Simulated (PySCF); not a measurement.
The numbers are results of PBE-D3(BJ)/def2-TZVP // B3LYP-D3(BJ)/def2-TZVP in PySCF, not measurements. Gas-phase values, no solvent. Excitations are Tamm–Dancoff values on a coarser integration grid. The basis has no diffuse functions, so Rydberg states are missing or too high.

Reference species (SMILES): `N#CC(C)C` (neutral, multiplicity 1).

| Property | Result |
|---|---|
| S1 oscillator strength | 0.008 |
| S1–T1 gap (TDA) | 1.09 eV |

Changed species: `C(SC)#N` (X = methylthio; the reference has X = isopropyl).

**Question.** Predict the effect on the S1 oscillator strength and S1–T1 gap (TDA).

**Answer.** the S1 oscillator strength hardly moves; the S1–T1 gap (TDA) decreases by 0.69 eV, to 0.40 eV.
